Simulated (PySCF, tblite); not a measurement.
Isomers of C5H13ClSi2, one GFN2-xTB conformer each. Single-point energies are computed at PBE0/pcSseg-1 (PySCF, gas phase, no added dispersion term), electronic only.

Question: Rank them by PBE0/pcSseg-1 energy, lowest first (kJ/mol).
A. `[CH2:1]=[C:2]([CH3:3])[Si@@H:4]([Cl:5])[SiH2:6][CH2:7][CH3:8]` with C1–C2–Si4–Cl5 -10°, C2–Si4–Si6–C7 -151°, Si4–Si6–C7–C8 -179°
B. `[SiH3:1][CH2:2][Si@@H:3]([Cl:4])[CH2:5][CH:6]1[CH2:7][CH2:8]1` with Si1–C2–Si3–Cl4 179°, C2–Si3–C5–C6 -69°, Si3–C5–C6–C7 154°
C. `[CH2:1]=[C:2]([SiH3:3])[Si@@H:4]([Cl:5])[CH2:6][CH2:7][CH3:8]` with C1–C2–Si4–Cl5 7°, C2–Si4–C6–C7 -178°, Si4–C6–C7–C8 180°
D. `[CH2:1]=[C:2]([CH3:3])[Si@H:4]([CH3:5])[SiH2:6][CH2:7][Cl:8]` with C1–C2–Si4–C5 122°, C2–Si4–Si6–C7 160°, Si4–Si6–C7–Cl8 50°

Answer: B (0.0), A (3.3), C (4.0), D (126.8).

As drawn, the lowest has a three-membered ring, which the highest lacks; the highest has an Si–Si bond and a C=C bond outside aromatic rings, which the lowest lacks. Neighbours about 10 kJ/mol apart or less ([SiH3]C[Si@@H](Cl)CC1CC1 and C=C(C)[Si@@H](Cl)[SiH2]CC; C=C(C)[Si@@H](Cl)[SiH2]CC and C=C([SiH3])[Si@@H](Cl)CCC) can change places with a better method, another conformer or zero-point energy. GFN2-xTB itself gives, in the same order: 0.0, 42.3, 31.1, 191.4. Both levels put the same isomer lowest; measured from each level's own lowest isomer, the values differ by up to 64.6 kJ/mol (C=C(C)[Si@H](C)[SiH2]CCl: 191.4 against 126.8).

Q: Which frontier levels, dipoles and rotational constants go with these structures?

A: 
```
                   SMILES  HOMO (eV, PBE0/pcSseg-1)  LUMO (eV)  dipole (D)       A, B, C (MHz)
 [SiH3]C[Si@@H](Cl)CC1CC1                     -7.72       0.50        1.42  1049, 944.9, 570.6
C=C(C)[Si@@H](Cl)[SiH2]CC                     -7.48      -0.42        1.56  1599, 660.5, 510.1
C=C([SiH3])[Si@@H](Cl)CCC                     -7.98      -0.77        1.33  1303, 734.6, 498.7
 C=C(C)[Si@H](C)[SiH2]CCl                     -7.57      -0.23        1.93  2151, 582.4, 502.3
```

Q: What happens when harmonic zero-point energies from GFN2-xTB frequencies are added?

A: 
```json
{"SMILES": "[SiH3]C[Si@@H](Cl)CC1CC1", "ZPE (kJ/mol)": "419.6", "electronic (kJ/mol)": "0.0", "with ZPE (kJ/mol)": "0.0"}
{"SMILES": "C=C(C)[Si@@H](Cl)[SiH2]CC", "ZPE (kJ/mol)": "421.6", "electronic (kJ/mol)": "3.3", "with ZPE (kJ/mol)": "5.3"}
{"SMILES": "C=C([SiH3])[Si@@H](Cl)CCC", "ZPE (kJ/mol)": "417.0", "electronic (kJ/mol)": "4.0", "with ZPE (kJ/mol)": "1.5"}
{"SMILES": "C=C(C)[Si@H](C)[SiH2]CCl", "ZPE (kJ/mol)": "415.9", "electronic (kJ/mol)": "126.8", "with ZPE (kJ/mol)": "123.2"}
```

The zero-point energies span 5.7 kJ/mol. The lowest isomer stays, but the order above it changes.

Wall times with 21 atoms in the input: PBE0/pcSseg-1 NMR shielding in PySCF (4 runs), 75 s to 2.9 min each. They ran on one thread of various AMD EPYC, Arm Neoverse and Intel Xeon processors. The times give a sense of scale. The hosts were shared with other jobs, which can slow a run.
